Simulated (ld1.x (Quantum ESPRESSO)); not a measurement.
# PBE PAW dataset for curium, fully relativistic all-electron reference.

| Item | Value |
| --- | --- |
| Element | Cm |
| Generator | ld1.x (Quantum ESPRESSO) 7.5 |
| Type | PAW |
| Functional | PBE |
| Relativity | fully relativistic |
| Frozen core | [Rn] |
| Valence charge | 10 |
| Reference configuration | 5f7 6d1 7s1.5 7p0 (charge +0.5) |
| Partial waves | 7s (bound): rcut 3.05, rcutus 3.50 bohr; 7s channel at 3.2 Ry: rcut 3.05, rcutus 3.50 bohr; 7p (bound, empty): rcut 3.90, rcutus 4.20 bohr; 7p channel at 1.25 Ry: rcut 3.90, rcutus 4.20 bohr; 6d (bound): rcut 3.40, rcutus 3.95 bohr; 6d channel at 0.95 Ry: rcut 3.40, rcutus 3.95 bohr; 5f (bound): rcut 1.30, rcutus 1.50 bohr; 5f channel at 1.15 Ry: rcut 1.30, rcutus 1.50 bohr |
| Local potential | all-electron potential smoothed inside 2.30 bohr (lloc = -1) |
| Core correction | Bessel-smoothed model core inside 0.90 bohr |
| Augmentation charge | BESSEL, radius 0.95 bohr |

Open shells are filled in proportion to 2j + 1 (rel_dist='average').

All-electron outer shells of the reference configuration (PBE, scalar-relativistic, ld1.x):

| shell | level (eV) | outermost node (bohr) | outermost maximum (bohr) |
| --- | --- | --- | --- |
| 6s | -59.12 | 0.72 | 1.23 |
| 6p | -29.02 | 0.82 | 1.49 |
| 5f | -9.86 | 0.40 | 0.91 |
| 7s | -7.12 | 1.60 | 3.19 |
| 6d | -4.79 | 0.98 | 2.22 |
| 7p | -3.19 | 2.05 | 4.47 |

Q: Tests: 5f7 6d1 7s2 7p0; 5f7 6d1 7s1 7p0; 5f7 6d1 7s0 7p0; 5f6 6d1 7s2 7p0; 5f6 6d2 7s2 7p0; 5f7 6d0 7s0 7p0; 5f8 6d1 7s0 7p0. Which has the largest error in its energy relative to the reference configuration, and how large is it?

A: 5f6 6d1 7s2 7p0, with -480 meV (all-electron minus pseudo) on +9.38 eV.

The ghost test of this file was not conclusive.

Timing: the calculation behind this took 4.8 s of wall time on one thread (processor not recorded).
